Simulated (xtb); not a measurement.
xtb input (GFN1-xTB):

```bash
xtb mol.xyz --gfn 1 --sp --chrg 0 --uhf 0
```
mol.xyz:
```
2

In    -0.00000000    -0.00000000    -1.08152155
Br     0.00000000     0.00000000     1.51413017
```

End of the output:

```
         :::::::::::::::::::::::::::::::::::::::::::::::::::::
         ::                     SUMMARY                     ::
         :::::::::::::::::::::::::::::::::::::::::::::::::::::
         :: total energy              -5.483175201935 Eh    ::
         :: gradient norm              0.031472645544 Eh/a0 ::
         :: HOMO-LUMO gap              6.023651452024 eV    ::
         ::.................................................::
         :: SCC energy                -5.488534212034 Eh    ::
         :: -> electrostatic           0.012831898880 Eh    ::
         :: repulsion energy           0.005817809675 Eh    ::
         :: dispersion energy         -0.000458799576 Eh    ::
         :: halogen bond corr.         0.000000000000 Eh    ::
         :: add. restraining           0.000000000000 Eh    ::
         :: total charge               0.000000000000 e     ::
         :::::::::::::::::::::::::::::::::::::::::::::::::::::

           -------------------------------------------------
          |                Property Printout                |
           -------------------------------------------------

    * Orbital Energies and Occupations

         #    Occupation            Energy/Eh            Energy/eV
      -------------------------------------------------------------
         1        2.0000           -0.6459275             -17.5766
         2        2.0000           -0.6023854             -16.3917
         3        2.0000           -0.3694183             -10.0524
         4        2.0000           -0.3694183             -10.0524
         5        2.0000           -0.3611502              -9.8274 (HOMO)
         6                         -0.1397851              -3.8037 (LUMO)
         7                         -0.1397851              -3.8037
         8                         -0.1391373              -3.7861
         9                         -0.1391373              -3.7861
        10                         -0.0944355              -2.5697
        11                         -0.0944355              -2.5697
        12                         -0.0938994              -2.5551
        13                         -0.0106041              -0.2886
        14                         -0.0045680              -0.1243
        15                         -0.0045680              -0.1243
        16                          0.0283788               0.7722
       ...                                ...                  ...
        18                          0.2424428               6.5972
      -------------------------------------------------------------
Note: The following floating-point exceptions are signalling: IEEE_DENORMAL
normal termination of xtb
                  HL-Gap            0.2213651 Eh            6.0237 eV
             Fermi-level           -0.2504677 Eh           -6.8156 eV

  Mulliken/CM5 charges         n(s)   n(p)   n(d)
     1In    0.23798  0.23324   1.977  0.569  0.215
     2Br   -0.23798 -0.23324   1.901  5.330  0.007

Wiberg/Mayer (AO) data.
largest (>0.10) Wiberg bond orders for each atom

 ---------------------------------------------------------------------------
     #   Z sym  total        # sym  WBO       # sym  WBO       # sym  WBO
 ---------------------------------------------------------------------------
     1  49 In   1.317 --     2 Br   1.317
     2  35 Br   1.317 --     1 In   1.317
 ---------------------------------------------------------------------------

Topologies differ in total number of bonds
Writing topology from bond orders to xtbtopo.mol

 dipole moment from electron density (au)
     X       Y       Z
   0.0000   0.0000  -2.4097  total (Debye):    6.125

           -------------------------------------------------
          | TOTAL ENERGY               -5.483175201935 Eh   |
          | GRADIENT NORM               0.031472645544 Eh/α |
          | HOMO-LUMO GAP               6.023651452024 eV   |
           -------------------------------------------------

------------------------------------------------------------------------
------------------------------------------------------------------------
 total:
 SCF:
```
